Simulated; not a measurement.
Level of theory: the program with B3LYP/cc-pVTZ // B3LYP-D3(BJ)/def2-TZVP.

Input:
```yaml
crystal:
  periodic: [false, false, false]
  atoms:
    - { symbol: C, position_ang: [-0.12527, 0.001675, 0.005268] }
    - { symbol: Si, position_ang: [1.579071, -0.014551, -0.066307] }
    - { symbol: H, position_ang: [-0.720282, 0.913574, 0.015085] }
    - { symbol: H, position_ang: [-0.73352, -0.900696, 0.045955] }
basis:
  gaussian: { orbitals: cc-pVTZ }
hamiltonian:
  xc: b3lyp
```

Output:

```
WARN dft: RAYON_NUM_THREADS=2 ignored (pool sized by the plan → 2); use --threads N
Functional definition: B3LYP
568 factors; their error is unknown
mean field evaluation 1: about -8934.5986 eV, gradient 6.7e1 eV
mean field evaluation 2: about -8885.7677 eV, gradient 1.2e2 eV
mean field evaluation 4: about -8945.6692 eV, gradient 9.4e0 eV
mean field evaluation 8: about -8945.9864 eV, gradient 1.6e-1 eV
mean field -8945.98640629 eV, -328.7589366238 hartree, gradient 3.8e-5 eV, S^2 0.000000; 0 other end points of the search recorded, 0 dependent functions left out
reference -8945.98658040 eV, -328.7589430220 hartree; 11, 11 occupied and 81, 81 virtual orbitals, 568 factors
Total energy: -8945.98658040 eV, -328.7589430220 hartree
```
